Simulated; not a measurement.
Program: an electronic-structure code.

Input:

```yaml
crystal:
  periodic: [false, false, false]
  atoms:
    - { symbol: Ge, position_ang: [0.033658, -0.057751, -0.046839] }
    - { symbol: F, position_ang: [-0.000576, 0.001206, 1.687295] }
    - { symbol: H, position_ang: [1.495552, 0.053115, -0.495645] }
    - { symbol: F, position_ang: [-0.795117, 1.377844, -0.560707] }
    - { symbol: H, position_ang: [-0.793217, -1.268314, -0.495904] }
basis:
  gaussian: { orbitals: def2-SVP }
hamiltonian:
  xc: b3lyp
  dispersion: d4
md:
  timestep: 2.0
  n_steps: 25
  ensemble: npt_langevin
  temperature: 500.0
  initial_velocities: maxwell_boltzmann
  seed: 207289
  friction: 0.001
  pressure: 1.0
```

Launched with:

```bash
$ dft run input.yaml --threads 1 --pin off --max-ram 2048MiB --backend cpu --events-out ev --progress --plain --runs-dir out
```

Task: Does this input run?

Result: The input was rejected before any iteration.

```
Error: invalid value for `basis.gaussian`: such a run doesn't read md.pressure; remove what it names
```

The B3LYP-D4/def2-SVP dynamics run behind this (5 atoms in its input) lasted 0.03 s of wall time on one thread of AMD EPYC 9R45 (Zen 5). The host was shared, and the program was a development build.
